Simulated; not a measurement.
Minus the highest occupied eigenvalue as an estimate of the ionisation energy, In40+ to In48+. The LB94 potential has the -1/r tail that LDA and GGA lack but no energy functional. All-electron calculation, Dirac Kohn-Sham, LB94 model potential, spin-unpolarised, spherical densities, finite nucleus; open shells fill j = l - 1/2 first; Fermi nuclear charge, rms radius 4.6156 fm. Program: a radial shooting solver on a logarithmic mesh with Libxc functionals.

| species | configuration | HOMO | -e(HOMO) (eV) | <r> (bohr) | IE, NIST (eV) | kind |
|---|---|---|---|---|---|---|
| In40+ | [He] 2s2 2p5 | 2p3/2 | 6301.4 | 0.110 | 6331 | semi-emp. |
| In41+ | [He] 2s2 2p4 | 2p3/2 | 6514.5 | 0.109 | 6554 | semi-emp. |
| In42+ | [He] 2s2 2p3 | 2p3/2 | 6729.7 | 0.108 | 6770 | semi-emp. |
| In43+ | [He] 2s2 2p2 | 2p1/2 | 7188.4 | 0.102 | 7196 | semi-emp. |
| In44+ | [He] 2s2 2p1 | 2p1/2 | 7416.5 | 0.101 | 7442 | semi-emp. |
| In45+ | [He] 2s2 | 2s1/2 | 7750.4 | 0.121 | 7754 | semi-emp. |
| In46+ | [He] 2s1 | 2s1/2 | 7940.3 | 0.120 | 7953.1 | theory |
| In47+ | [He] | 1s1/2 | 32800 | 0.0295 | 32837.6 | theory |
| In48+ | 1s1 | 1s1/2 | 33564 | 0.0293 | 33750.4 | theory |

Reference values: NIST Atomic Spectra Database (exp. = measured, semi-emp. = semi-empirical, theory = theoretical value adopted there). Spin polarisation and multiplet splitting are left out.

Beside tabulated values, note that spin-unpolarised runs miss the spin-polarisation part of the exchange energy of open shells.

Time and hardware: 9 timed runs behind this took 0.01 to 0.04 s of wall time each (median 0.03 s), on one thread (processor not recorded).
